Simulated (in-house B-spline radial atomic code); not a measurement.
Configurations of the uranium ion U⁶⁺, with energies counted from [Xe] 4f14 5d10 6s2 6p6. Computed with an all-electron radial atomic-structure program (B-spline basis): Dirac-Hartree-Fock, average of configuration, Fermi nucleus of rms radius 5.8571 fm. Energies include first-order Breit, QED and recoil terms.

Occupations are held fixed; configurations that lie above the ionisation limit could autoionise.

```csv
configuration,E - E(ref) (eV),highest orbital,its <r> (bohr)
[Xe] 4f14 5d10 6s1 6p6 (6d3/2)1,61.529,6d3/2,2.033
[Xe] 4f14 5d10 6s1 6p6 (8f7/2)1,107.74,8f7/2,7.843
[Xe] 4f14 (5d3/2)4 (5d5/2)5 6s2 6p6 (10p3/2)1,166.12,10p3/2,10.27
[Xe] 4f14 (5d3/2)4 (5d5/2)5 6s2 6p6 (10f7/2)1,170.38,10f7/2,14.13
[Xe] (4f5/2)5 (4f7/2)8 5d10 6s2 6p6 (10p3/2)1,464.14,10p3/2,10.24
[Kr] (4d3/2)3 (4d5/2)6 4f14 5s2 5p6 5d10 6s2 6p6 (7d5/2)1,838.04,7d5/2,3.888
```

(1) Order these further configurations by energy, lowest first.
A. [Kr] 4d10 4f14 5s2 (5p1/2)1 (5p3/2)4 5d10 6s2 6p6 (8d5/2)1
B. [Xe] (4f5/2)6 (4f7/2)7 5d10 6s2 6p6 (9p1/2)1
C. [Xe] (4f5/2)5 (4f7/2)8 5d10 6s2 6p6 (10d3/2)1
D. [Kr] (4d3/2)4 (4d5/2)5 4f14 5s2 5p6 5d10 6s2 6p6 8s1
E. [Xe] 4f14 5d10 6s2 (6p1/2)2 (6p3/2)3 7s1

(2) How far above the reference does [Kr] 4d10 4f14 5s2 (5p1/2)1 (5p3/2)4 5d10 6s2 6p6 (9p3/2)1 lie?

(3) How far above the reference does [Xe] 4f14 5d10 6s2 (6p1/2)1 (6p3/2)4 (6d5/2)1 lie?

Answers

(1) E (34.483 eV), A (323.43 eV), B (447.48 eV), C (465.97 eV), D (797.36 eV).

(2) 326.91 eV; its least bound orbital is 9p3/2 with <r> = 7.48 bohr.

(3) 39.003 eV; its least bound orbital is 6d5/2 with <r> = 2.089 bohr.

Run times: 14 timed runs behind this took 1.5 to 1.7 s of wall time each (median 1.6 s), on one thread (processor not recorded).
